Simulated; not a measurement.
The numbers below are computed, except where a source is named.
The platinum ion Pt3+, configuration [Xe] 4f14 5d7. Code: a radial shooting solver on a logarithmic mesh with Libxc functionals. Model: Dirac Kohn-Sham, PBEsol, spin-unpolarised, spherical densities, finite nucleus; open shells are shared between the two j in proportion to 2j + 1; Fermi nuclear charge, rms radius 5.427 fm.

X-ray form factor f0, the Fourier transform of the density (f0(0) = 75):

sin(theta)/lambda (1/angstrom)  f0 (electrons)
0.05                                    74.319
0.1                                     72.390
0.15                                    69.512
0.2                                     66.057
0.25                                    62.371
0.3                                     58.709
0.4                                     51.992
0.5                                     46.320
0.6                                     41.562
0.8                                     33.908
1                                       27.920
1.25                                    22.355
1.5                                     18.651
2                                       14.597

Run time: the calculation behind this took 0.16 s on one thread (processor not recorded).
